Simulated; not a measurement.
Species: Sg. Configuration: [Rn] 5f14 6d4 7s2.

All-electron calculation, scalar-relativistic Kohn-Sham, r2SCAN, spin-polarised, spherical densities, finite nucleus; open shells are filled with parallel spins first (spin-orbit coupling, left out, can overturn this in heavy ions); meta-GGA in the generalised Kohn-Sham scheme; Fermi nuclear charge, rms radius 5.97 fm (estimated from 0.836 A^(1/3) + 0.57 fm). Program: a radial shooting solver on a logarithmic mesh with Libxc functionals.

Energy parts (eV):
part                       energy
total                 -1100960.12
kinetic                1394899.00
electron-nucleus      -2878557.06
Hartree                 399409.56
exchange-correlation    -16711.63

Orbitals (lengths in bohr, moments of r in powers of bohr):
| orbital | occ. | eigenvalue (eV) | <r^2> |
|---|---|---|---|
| 1s down | 1 | -165869.9 | 0.0001702 |
| 1s up | 1 | -165869.9 | 0.0001702 |
| 2s up | 1 | -32920.20 | 0.002492 |
| 2s down | 1 | -32920.08 | 0.002492 |
| 2p up | 3 | -25655.66 | 0.002455 |
| 2p down | 3 | -25655.55 | 0.002455 |
| 3s up | 1 | -8696.295 | 0.01607 |
| 3s down | 1 | -8696.293 | 0.01607 |
| 3p up | 3 | -6735.488 | 0.01853 |
| 3p down | 3 | -6735.483 | 0.01853 |
| 3d up | 5 | -5397.571 | 0.01570 |
| 3d down | 5 | -5397.515 | 0.01570 |
| 4s up | 1 | -2408.186 | 0.07220 |
| 4s down | 1 | -2408.121 | 0.07220 |
| 4p up | 3 | -1770.612 | 0.08851 |
| 4p down | 3 | -1770.568 | 0.08851 |
| 4d up | 5 | -1258.339 | 0.09558 |
| 4d down | 5 | -1258.274 | 0.09557 |
| 4f up | 7 | -761.7251 | 0.08824 |
| 4f down | 7 | -761.6593 | 0.08823 |
| 5s up | 1 | -584.6681 | 0.2880 |
| 5s down | 1 | -584.4531 | 0.2881 |
| 5p up | 3 | -377.8793 | 0.3777 |
| 5p down | 3 | -377.7170 | 0.3778 |
| 5d up | 5 | -196.5790 | 0.4970 |
| 5d down | 5 | -196.4598 | 0.4968 |
| 6s up | 1 | -92.1563 | 1.325 |
| 6s down | 1 | -91.3575 | 1.302 |
| 6p up | 3 | -41.9969 | 2.158 |
| 6p down | 3 | -39.9374 | 2.084 |
| 5f up | 7 | -30.0840 | 0.8921 |
| 5f down | 7 | -29.6733 | 0.8713 |
| 7s up | 1 | -7.8593 | 9.570 |
| 7s down | 1 | -5.6678 | 11.67 |
| 6d up | 4 | -4.6735 | 6.231 |
| 6d down | 0 | -1.8155 | 7.630 |

The highest occupied level is 6d up at -4.674 eV. The spin density at the nucleus is 76.4 e/bohr^3 (1s 1.0, 2s -7.9, 3s 4.3, 4s 8.1, 5s 1.3, 6s -141.2, 7s 210.9). The electron density at the nucleus is 2.34e+07 e/bohr^3 (large components only). Summed over all electrons, <r^2> = 84.86 bohr^2, which gives a Langevin (diamagnetic) susceptibility term of -67.2 x 10^-6 cm^3/mol. The density falls to 0.001 e/bohr^3 at r = 4.78 bohr. Spin moment in Bohr magnetons: 4. For comparison, the ionisation energy in NIST's Atomic Spectra Database is 7.8 eV (semi-empirical). In exact Kohn-Sham theory the highest level is minus the ionisation energy, but local and semilocal functionals leave it too shallow, through self-interaction and a potential that decays too fast; potentials with the right tail come closer.

Time and hardware: the run behind this took 0.32 s of wall time on one thread (processor not recorded).
